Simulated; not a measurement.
A geometry optimisation was started from the structure below. [SH3]+, start shape: trigonal planar.

```xyz
4

S      0.0000     0.0000     0.0000
H      1.3939     0.0000     0.0000
H     -0.6969     1.2071     0.0000
H     -0.6969    -1.2071     0.0000
```
Charge +1, spin multiplicity 1.

Task: Where does a relaxation with frozen-core MP2/def2-TZVP, restricted as run take it?

Result: After 4 energy evaluations the energy has fallen by 12.53 kJ/mol and the intended bonds are there, in a shape that is trigonal planar. The end point (D3h): first-order saddle, 1109i cm⁻¹. The lowest imaginary mode moves mainly H2, H3, H4. The symmetry of the start probably held the run here.
Displaced along the imaginary mode, the structure relaxes by a further 128.8 kJ/mol and now the bonds are those of the previous point, in a shape that is pyramidal, angles summing to 284° (now against before: sorted bond angles differing by up to 25°). The end point (C3v): minimum.

Final distances S1–H2 1.351 Å, S1–H3 1.351 Å, S1–H4 1.351 Å; angles at S1 95, 95, 95°.

Bonds are judged by distance (1.2 times the sum of covalent radii, 1.32 for bridging hydrogen, 1.5 where pieces are held stiffly; atoms across a flat four-ring of two O, N, S or halogen bridges, and doubly bridged s-block atoms, are not joined).

The first relaxation and Hessian took roughly 8 core-seconds.
